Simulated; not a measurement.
Dy III, configuration [Xe] 4f10.

Method: Dirac Kohn-Sham, PBE, spin-unpolarised, spherical densities, finite nucleus; open shells fill j = l - 1/2 first; Fermi nuclear charge, rms radius 5.2218 fm; computed with a radial shooting solver on a logarithmic mesh with Libxc functionals.

Energy parts (hartree):
total: -12166.5400
kinetic: 13343.4342
electron-nucleus: -29966.2072
Hartree: 4720.3902
exchange-correlation: -264.1572

Orbitals (lengths in bohr, moments of r in powers of bohr; r(90%) holds 90 % of the orbital's charge):
| orbital | occ. | eigenvalue (hartree) | r(90%) |
|---|---|---|---|
| 1s1/2 | 2 | -1969.925 | 0.0382 |
| 2s1/2 | 2 | -328.2905 | 0.139 |
| 2p1/2 | 2 | -312.2742 | 0.123 |
| 2p3/2 | 4 | -282.8670 | 0.132 |
| 3s1/2 | 2 | -73.45957 | 0.344 |
| 3p1/2 | 2 | -66.46678 | 0.336 |
| 3p3/2 | 4 | -60.35968 | 0.355 |
| 3d3/2 | 4 | -48.33258 | 0.327 |
| 3d5/2 | 6 | -46.99896 | 0.332 |
| 4s1/2 | 2 | -14.93469 | 0.762 |
| 4p1/2 | 2 | -12.17550 | 0.787 |
| 4p3/2 | 4 | -10.81168 | 0.831 |
| 4d3/2 | 4 | -6.26726 | 0.908 |
| 4d5/2 | 6 | -6.02041 | 0.925 |
| 5s1/2 | 2 | -2.31084 | 1.88 |
| 5p1/2 | 2 | -1.56881 | 2.15 |
| 5p3/2 | 4 | -1.39546 | 2.31 |
| 4f5/2 | 6 | -0.64075 | 1.51 |
| 4f7/2 | 4 | -0.60847 | 1.55 |

The highest occupied level is 4f7/2 at -16.557 eV. The density falls to 0.001 e/bohr^3 at r = 3.40 bohr. Summed over all electrons, <r^2> = 38.31 bohr^2, which gives a Langevin (diamagnetic) susceptibility term of -30.3 x 10^-6 cm^3/mol. The electron density at the nucleus is 7.402e+05 e/bohr^3.

Cost: the calculation behind this took 0.2 s of wall time on one thread (processor not recorded).
